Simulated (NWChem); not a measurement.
System: AlNH$_{6}$O; SMILES of its parts N.[OH][AlH2]

Input file for NWChem:

```
start job
memory heap 200 mb stack 900 mb global 1100 mb
geometry units angstroms noautoz
  Al    -0.704090     0.288580    -0.059466
  H     -1.696609     0.163725     1.209335
  H     -1.333210     0.332955    -1.547010
  O      0.848951     1.092048     0.194612
  H      0.939160     2.053869     0.265460
  N      0.305830    -1.511381    -0.036814
  H      0.283907    -2.045745    -0.915329
  H      0.066269    -2.147094     0.735384
  H      1.268769    -1.164786     0.111421
end
basis spherical
  * library def2-svp
end
dft
  xc hcth407
  iterations 150
  mulliken
end
task dft energy
```

Parts of the log:

```
             Northwest Computational Chemistry Package (NWChem) 7.3.0
             --------------------------------------------------------

 CS  symmetry detected

                             Geometry "geometry" -> ""
                             -------------------------

 Output coordinates in angstroms (scale by  1.889725989 to convert to a.u.)

  No.       Tag          Charge          X              Y              Z
 ---- ---------------- ---------- -------------- -------------- --------------
    1 Al                  13.0000    -0.70766811     0.26632929     0.00000000
    2 H                    1.0000    -1.52094336     0.16838540     1.39267148
    3 H                    1.0000    -1.52094336     0.16838540    -1.39267148
    4 O                    8.0000     0.80454073     1.18026432     0.00000000
    5 H                    1.0000     0.83499848     2.14842187     0.00000000
    6 N                    7.0000     0.42128658    -1.46160949     0.00000000
    7 H                    1.0000     0.32641539    -2.05590639    -0.83404007
    8 H                    1.0000     0.32641539    -2.05590639     0.83404007
    9 H                    1.0000     1.36841094    -1.04650868     0.00000000

 Effective nuclear repulsion energy (a.u.)     113.6966788173

      Symmetry information
      --------------------

 Group name             Cs
 Group number              2
 Group order               2
 No. of unique centers     7

                                 NWChem DFT Module
                                 -----------------

 Summary of "ao basis" -> "ao basis" (spherical)
 ------------------------------------------------------------------------------
       Tag                 Description            Shells   Functions and Types
 ---------------- ------------------------------  ------  ---------------------
 Al                         def2-svp                 8       18   4s3p1d
 H                          def2-svp                 3        5   2s1p
 O                          def2-svp                 6       14   3s2p1d
 N                          def2-svp                 6       14   3s2p1d

      Symmetry analysis of basis
      --------------------------

        a'         51
        a"         25

            General Information
            -------------------
          SCF calculation type: DFT
          Wavefunction type:  closed shell.
          No. of atoms     :     9
          No. of electrons :    34
           Alpha electrons :    17
            Beta electrons :    17
          Charge           :     0
          Spin multiplicity:     1
          Use of symmetry is: on ; symmetry adaption is: on
          Maximum number of iterations: 150
          AO basis - number of functions:    76
                     number of shells:    38
          Convergence on energy requested:  1.00D-06
          Convergence on density requested:  1.00D-05
          Convergence on gradient requested:  5.00D-04

              XC Information
              --------------
                      HCTH407 Method XC Functional
                      HCTH407  Exchange Functional  1.000
                   HCTH407  Correlation Functional  1.000

             Grid Information
             ----------------
          Grid used for XC integration:  medium
          Radial quadrature: Mura-Knowles
          Angular quadrature: Lebedev.
          Tag              B.-S. Rad. Rad. Pts. Rad. Cut. Ang. Pts.
          ---              ---------- --------- --------- ---------
          Al                  1.25       88           9.0       590
          H                   0.35       45          11.0       434
          O                   0.60       49          10.0       434
          N                   0.65       49          10.0       434
          Grid pruning is: on
          Number of quadrature shells:   366
          Spatial weights used:  Erf1

      Superposition of Atomic Density Guess
      -------------------------------------

 Sum of atomic energies:        -373.72242672

      Non-variational initial energy
      ------------------------------

 Total energy =    -374.622869
 1-e energy   =    -741.638110
 2-e energy   =     253.318563
 HOMO         =      -0.343737
 LUMO         =       0.042334

      Symmetry analysis of molecular orbitals - initial
      -------------------------------------------------

  Numbering of irreducible representations:

     1 a'          2 a"

  Orbital symmetries:

     1 a'          2 a'          3 a'          4 a'          5 a'
     6 a"          7 a'          8 a'          9 a'         10 a'
    11 a'         12 a"         13 a'         14 a'         15 a"
    16 a'         17 a"         18 a'         19 a'         20 a'
    21 a'         22 a"         23 a"         24 a'         25 a'
    26 a'         27 a"

     ---------------------------------------------
      Total Density - Mulliken Population Analysis
     ---------------------------------------------

    Atom       Charge   Shell Charges
 -----------   ------   -------------------------------------------------------
    1 Al  13    12.18   2.00  1.99  0.85  0.17  5.93  0.64  0.41  0.18
    2 H    1     1.26   0.72  0.54  0.01
    3 H    1     1.26   0.72  0.54  0.01
    4 O    8     8.95   1.99  1.11  0.66  3.15  2.03  0.00
    5 H    1     0.65   0.52  0.07  0.06
    6 N    7     7.48   1.99  1.01  0.42  2.46  1.59  0.01
    7 H    1     0.74   0.58  0.12  0.04
    8 H    1     0.74   0.58  0.12  0.04
    9 H    1     0.75   0.58  0.13  0.04

[...]
```

Level: HCTH/407/def2-SVP. Geometry: optimised at PBE-D3(BJ)/def2-SVP.
